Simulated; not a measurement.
The numbers below are computed, except where a source is named.
Question: The livermorium ion Lv25+ is in [Hg] 5f(5/2: 6, 7/2: 5). Level of theory: Dirac Kohn-Sham, PBE, spin-unpolarised, spherical densities, finite nucleus; Fermi nuclear charge, rms radius of each element as measured or else 0.836 A^(1/3) + 0.57 fm (a radial shooting solver on a logarithmic mesh with Libxc functionals). Sub-shells are occupied by j as written (lower j first in brackets). One electron is removed from 6s1/2, 5d5/2, 5f7/2, 5f5/2 in turn, with full relaxation. Which removal costs least, and what does each cost?

Answer: 5f7/2 680.53 eV; 5f5/2 690.93 eV; 6s1/2 717.06 eV; 5d5/2 902.53 eV. The 5f7/2 electron leaves first.

Cost: 5 timed runs behind this needed 0.23 s of wall time each, on one thread (processor not recorded).
